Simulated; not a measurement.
Results of a calculation; reference values are marked as such.
All-electron atom: Eu V in [Kr] 4d10 4f5 5p6 5f2 (not the ground configuration). Code: a radial shooting solver on a logarithmic mesh with Libxc functionals. Model: non-relativistic Kohn-Sham, exchange-only B88, spin-unpolarised, spherical densities, point nucleus; relativity is left out, which matters for an element this heavy.

Radial electron density D(r) = 4 pi r^2 rho(r):

r (bohr)  D(r) (e/bohr)
0.003556          18.05
0.004819          28.29
0.006479          41.54
0.008781          57.29
0.01181           71.42
0.016             79.61
0.02151           78.43
0.02916           72.71
0.0392            75.60
0.0527            93.07
0.07142           108.2
0.09603           98.60
0.1301            84.11
0.175             93.04
0.2371            86.41
0.3188            49.61
0.4321            41.46
0.5809            46.11
0.7873            26.53
1.059             11.69
1.435             7.210
1.929             3.366
2.593             1.231
3.514            0.6094
4.725            0.2018
6.404           0.02265
8.61          0.0006595

D(r) has 4 maxima, at r = 0.0178, 0.0743, 0.197, 0.536 bohr, and minima at 0.0321, 0.133, 0.389 bohr, inside which lie 1.97, 11.45, 29.40 electrons.

Time and hardware: the calculation behind this took 0.1 s on one thread (processor not recorded).
